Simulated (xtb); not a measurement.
xtb input (GFN2-xTB):

```bash
xtb mol.xyz --gfn 2 --ohess tight --chrg 0 --uhf 1
```
mol.xyz:
```
14

C     -0.14753539     1.40749722     0.20114579
C     -0.39346850    -0.05656176     0.24608515
C     -1.74911290    -0.42844772    -0.40301220
O      0.60644307    -0.83645191    -0.42655337
C      1.76668525    -0.96371556     0.33635363
H      0.74814045     1.69570216     0.70061878
H     -0.95337392     2.02798845     0.60686655
H      0.03170084     1.75704012    -0.84313588
H     -1.72570001    -0.13220063    -1.50721779
H     -1.97892877    -1.45455869    -0.35381603
H     -2.62049567     0.10662087     0.02595400
H      2.27722177     0.02082246     0.44370309
H      2.43537991    -1.61281940    -0.25628495
H      1.58078669    -1.43921673     1.24714473
```

Output:

```
-----------------------------------------------------------
     |                   =====================                   |
     |                           x T B                           |
     |                   =====================                   |
     |                         S. Grimme                         |
     |          Mulliken Center for Theoretical Chemistry        |
     |                    University of Bonn                     |
      -----------------------------------------------------------

   xtb is free software: you can redistribute it and/or modify it under
   the terms of the GNU Lesser General Public License as published by
   the Free Software Foundation, either version 3 of the License, or
   (at your option) any later version.

   xtb is distributed in the hope that it will be useful,
   but WITHOUT ANY WARRANTY; without even the implied warranty of
   MERCHANTABILITY or FITNESS FOR A PARTICULAR PURPOSE.  See the
   GNU Lesser General Public License for more details.

   Cite this work as:
   * C. Bannwarth, E. Caldeweyher, S. Ehlert, A. Hansen, P. Pracht,
     J. Seibert, S. Spicher, S. Grimme, WIREs Comput. Mol. Sci., 2020, 11,
     e01493. DOI: 10.1002/wcms.1493

   for GFN2-xTB:
   * C. Bannwarth, S. Ehlert and S. Grimme., J. Chem. Theory Comput., 2019,
     15, 1652-1671. DOI: 10.1021/acs.jctc.8b01176
   for GFN1-xTB:
   * S. Grimme, C. Bannwarth, P. Shushkov, J. Chem. Theory Comput., 2017,
     13, 1989-2009. DOI: 10.1021/acs.jctc.7b00118
   for GFN0-xTB:
   * P. Pracht, E. Caldeweyher, S. Ehlert, S. Grimme, ChemRxiv, 2019, preprint.
     DOI: 10.26434/chemrxiv.8326202.v1
   for GFN-FF:
   * S. Spicher and S. Grimme, Angew. Chem. Int. Ed., 2020, 59, 15665-15673.
     DOI: 10.1002/anie.202004239

   for ALPB and GBSA implicit solvation:
   * S. Ehlert, M. Stahn, S. Spicher, S. Grimme, J. Chem. Theory Comput.,
     2021, 17, 4250-4261. DOI: 10.1021/acs.jctc.1c00471

   for ddCOSMO and CPCM-X implicit solvation:
   * M. Stahn, S. Ehlert, S. Grimme, J. Phys. Chem. A,
     2023, XX, XXXX-XXXX. DOI: 10.1021/acs.jpca.3c04382

   for DFT-D4:
   * E. Caldeweyher, C. Bannwarth and S. Grimme, J. Chem. Phys., 2017,
     147, 034112. DOI: 10.1063/1.4993215
   * E. Caldeweyher, S. Ehlert, A. Hansen, H. Neugebauer, S. Spicher,
     C. Bannwarth and S. Grimme, J. Chem. Phys., 2019, 150, 154122.
     DOI: 10.1063/1.5090222
   * E. Caldeweyher, J.-M. Mewes, S. Ehlert and S. Grimme, Phys. Chem. Chem. Phys.
     2020, 22, 8499-8512. DOI: 10.1039/D0CP00502A

   for sTDA-xTB:
   * S. Grimme and C. Bannwarth, J. Chem. Phys., 2016, 145, 054103.
     DOI: 10.1063/1.4959605

   in the mass-spec context:
   * V. Asgeirsson, C. Bauer and S. Grimme, Chem. Sci., 2017, 8, 4879.
[...]
   Z      Z             #   av. dist./Å        max./Å        min./Å
   1 H    6 C           9     1.0923878     1.0992570     1.0864323
   6 C    8 O           2     1.3924940     1.3994550     1.3855330

           -------------------------------------------------
          |               Frequency Printout                |
           -------------------------------------------------
 projected vibrational frequencies (cm⁻¹)
eigval :       -0.00    -0.00     0.00     0.00     0.00     0.00
eigval :       79.60   116.37   145.46   204.09   255.12   279.14
eigval :      349.72   483.66   806.60   961.97   977.84   987.57
eigval :     1052.68  1100.57  1116.42  1152.95  1286.07  1313.91
eigval :     1386.81  1401.84  1406.92  1465.81  1467.09  1472.10
eigval :     1480.26  1485.74  1492.92  2848.28  2876.89  2905.61
eigval :     2931.84  2985.82  2991.36  3016.38  3046.06  3053.77
 reduced masses (amu)
   1:  9.22   2: 10.90   3: 10.19   4: 10.87   5: 11.57   6:  9.40   7:  9.56   8:  2.19
   9:  1.68  10:  2.38  11:  9.28  12:  8.54  13:  8.29  14: 10.14  15: 10.70  16:  4.99
  17:  4.18  18:  4.56  19:  4.73  20: 11.00  21:  3.80  22:  5.76  23: 10.52  24: 10.92
  25:  3.25  26:  3.30  27:  2.55  28:  1.60  29:  1.62  30:  1.59  31:  1.64  32:  1.57
  33:  1.60  34:  1.73  35:  1.75  36:  1.88  37:  1.51  38:  1.65  39:  1.63  40:  1.68
  41:  1.69  42:  1.73
 IR intensities (km·mol⁻¹)
   1:  0.73   2:  0.16   3:  0.13   4:  0.18   5:  0.17   6:  0.41   7:  7.55   8:  0.45
   9:  0.18  10:  2.46  11:  1.62  12:  2.26  13:  0.46  14:  2.55  15:  9.35  16:  2.83
  17:  0.74  18:  6.38  19:  9.07  20: 25.80  21:  2.11  22:  3.25  23: 73.64  24:146.96
  25:  3.64  26:  9.67  27:  0.67  28:  0.65  29:  4.75  30:  9.46  31:  2.62  32:  3.09
Molecule has no symmetry elements
It seems to be the C1 point group
  33:  0.50  34: 42.06  35: 56.29  36: 51.49  37: 40.89  38: 38.92  39: 33.29  40: 18.96
  41: 22.24  42: 24.14
 Raman intensities (Ä⁴*amu⁻¹)
   1:  0.00   2:  0.00   3:  0.00   4:  0.00   5:  0.00   6:  0.00   7:  0.00   8:  0.00
   9:  0.00  10:  0.00  11:  0.00  12:  0.00  13:  0.00  14:  0.00  15:  0.00  16:  0.00
  17:  0.00  18:  0.00  19:  0.00  20:  0.00  21:  0.00  22:  0.00  23:  0.00  24:  0.00
  25:  0.00  26:  0.00  27:  0.00  28:  0.00  29:  0.00  30:  0.00  31:  0.00  32:  0.00
  33:  0.00  34:  0.00  35:  0.00  36:  0.00  37:  0.00  38:  0.00  39:  0.00  40:  0.00
  41:  0.00  42:  0.00
 output can be read by thermo (or use thermo option).
 writing <g98.out> molden fake output.
 recommended (thermochemical) frequency scaling factor: 1.0
           -------------------------------------------------
          |             Thermodynamic Functions             |
           -------------------------------------------------

c1  symmetry found (for desy threshold:  0.10E+00) used in thermo

          ...................................................
          :                      SETUP                      :
          :.................................................:
          :  # frequencies                          36      :
          :  # imaginary freq.                       0      :
          :  linear?                             false      :
          :  only rotor calc.                    false      :
          :  symmetry                               c1      :
          :  rotational number                       1      :
          :  scaling factor                  1.0000000      :
          :  rotor cutoff                   50.0000000 cm⁻¹ :
          :  imag. cutoff                  -20.0000000 cm⁻¹ :
          :.................................................:

    mode    ω/cm⁻¹     T·S(HO)/kcal·mol⁻¹    T·S(FR)/kcal·mol⁻¹   T·S(vib)
   ------------------------------------------------------------------------
       1     79.60    -1.16296 ( 86.53%)    -0.91828 ( 13.47%)    -1.13001
       2    116.37    -0.94208 ( 96.70%)    -0.80595 (  3.30%)    -0.93760
       3    145.46    -0.81418 ( 98.62%)    -0.73992 (  1.38%)    -0.81316
       4    204.09    -0.62489 ( 99.64%)    -0.63968 (  0.36%)    -0.62494
       5    255.12    -0.50534 ( 99.85%)    -0.57360 (  0.15%)    -0.50544
       6    279.14    -0.45884 ( 99.90%)    -0.54696 (  0.10%)    -0.45893
   ------------------------------------------------------------------------

   temp. (K)  partition function   enthalpy   heat capacity  entropy
                                   cal/mol     cal/K/mol   cal/K/mol   J/K/mol
 298.15  VIB   64.8                 2875.243     17.855     17.806
         ROT  0.932E+05              888.752      2.981     25.719
         INT  0.604E+07             3763.995     20.836     43.525
         TR   0.605E+27             1481.254      4.968     38.767
         TOT                        5245.2494    25.8039    82.2925   344.3117

       T/K    H(0)-H(T)+PV         H(T)/Eh          T*S/Eh         G(T)/Eh
   ------------------------------------------------------------------------
    298.15    0.835884E-02    0.127701E+00    0.390998E-01    0.886014E-01
   ------------------------------------------------------------------------

         :::::::::::::::::::::::::::::::::::::::::::::::::::::
         ::                  THERMODYNAMIC                  ::
         :::::::::::::::::::::::::::::::::::::::::::::::::::::
         :: total free energy         -17.053848468910 Eh   ::
         ::.................................................::
         :: total energy              -17.142449883122 Eh   ::
         :: zero point energy           0.119342382366 Eh   ::
         :: G(RRHO) w/o ZPVE           -0.030740968154 Eh   ::
         :: G(RRHO) contrib.            0.088601414212 Eh   ::
         :::::::::::::::::::::::::::::::::::::::::::::::::::::

optimized geometry written to: xtbopt.xyz

           -------------------------------------------------
          | TOTAL ENERGY              -17.142449883122 Eh   |
Note: The following floating-point exceptions are signalling: IEEE_UNDERFLOW_FLAG IEEE_DENORMAL
normal termination of xtb
          | TOTAL ENTHALPY            -17.014748663773 Eh   |
          | TOTAL FREE ENERGY         -17.053848468910 Eh   |
          | GRADIENT NORM               0.000090800813 Eh/α |
          | HOMO-LUMO GAP               8.213231444894 eV   |
           -------------------------------------------------

------------------------------------------------------------------------
------------------------------------------------------------------------
 total:
 SCF:
 ANC optimizer:
 analytical hessian:
```
